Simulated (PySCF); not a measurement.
GaI3, charge -1, doublet, at a GFN2-xTB geometry (such geometries of metal compounds can be far from the true shape) (a state made from the parent by changing its charge; the spin is typed, not shown lowest) (core potentials on I).

PySCF was given this input:
```python
from pyscf import gto, scf, dft

mol = gto.M(
    atom='''
Ga    0.25572674   -0.33979468   -0.64301781
I    -2.13436533   -1.39059185    0.06621402
I    -0.03735701    2.31738121   -1.05924224
I     2.02214633   -0.72804153    1.36913298
''',
    basis='def2-sv(p)',
    ecp={'I': 'def2-sv(p)'},
    charge=-1,
    spin=1,
    verbose=3,
)

mf = dft.UKS(mol)
mf.xc = 'lda,vwn'
mf.kernel()
```

### Question
What does this run give for the <S^2>, total energy, number of basis functions, Mulliken (on the basis functions themselves) charges in atom order, HOMO energy?

### Answer

```json
{
 "<S^2>": "0.751",
 "total_energy": "-2813.7113 Eh",
 "number_of_basis_functions": "110",
 "Mulliken (on the basis functions themselves) charges in atom order": "Ga1 0.09, I2 -0.36, I3 -0.36, I4 -0.36",
 "HOMO energy": "-0.82 eV"
}
```

These values belong to the state on which the SCF converged, which isn't shown to be the lowest.

### Question
Roughly what does it cost on one core?

### Answer
about 13 core-seconds (a rough figure).
